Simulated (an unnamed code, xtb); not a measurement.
One start, two levels: C5H10, drawn as [CH]CC(C)C.

```xyz
15

C      0.7323     1.5737    -1.2047
C      1.1390    -0.9317     0.5270
C     -1.0332     0.2676     1.0094
C     -0.2213    -0.5036    -0.0403
C     -0.0717     0.2866    -1.3578
H      0.1641     2.3301    -0.6243
H      1.7389    -0.0475     0.8310
H      1.7073    -1.5080    -0.2340
H      0.9929    -1.5827     1.4152
H     -1.2434    -0.3881     1.8812
H     -0.4778     1.1594     1.3691
H     -2.0046     0.5942     0.5810
H     -0.7880    -1.4309    -0.2789
H     -1.0754     0.5335    -1.7662
H      0.4410    -0.3526    -2.1078
```
Charge 0, spin multiplicity 1.

With GFN2-xTB as run in xtb 6.7.1 the first stationary point (minimum) lies 29.47 kJ/mol below the start; the intended bonds are there; point group C1.

Problem. What does PBE0-D3(BJ)/def2-TZVP, restricted (unnamed code) give from the same start?

Solution. A different structure: the first stationary point (minimum) lies 366.1 kJ/mol below the start; it rearranges (lost C5–H14; formed C1–H14), SMILES C=CC(C)C; point group C1.
Bond lengths (Å): C1–C5 1.326, C1–H6 1.084, C1–H14 1.084, C2–C4 1.528, C2–H7 1.093, C2–H8 1.093, C2–H9 1.093, C3–C4 1.518, C3–H10 1.092, C3–H11 1.094, C3–H12 1.092, C4–C5 1.499, C4–H13 1.100, C5–H15 1.089; angles (°): C5–C1–H6 122.2, C5–C1–H14 121.1, H6–C1–H14 116.7, C4–C2–H7 110.4, C4–C2–H8 111.4, C4–C2–H9 110.9, H7–C2–H8 107.8, H7–C2–H9 108.1, H8–C2–H9 108.0, C4–C3–H10 110.4, C4–C3–H11 110.9, C4–C3–H12 111.7, H10–C3–H11 107.7, H10–C3–H12 108.0 (the first ones only). GFN2-xTB: The multiplicity was held at 1; other spin states were not compared, and one may lie lower.
PBE0-D3(BJ): Another start of this set ends 10.91 kJ/mol lower at this level (C=C(C)CC; C1). Bonds are judged by distance (1.2 times the sum of covalent radii, 1.32 for bridging hydrogen, 1.5 where pieces are held stiffly; atoms across a flat four-ring of two O, N, S or halogen bridges, and doubly bridged s-block atoms, are not joined).
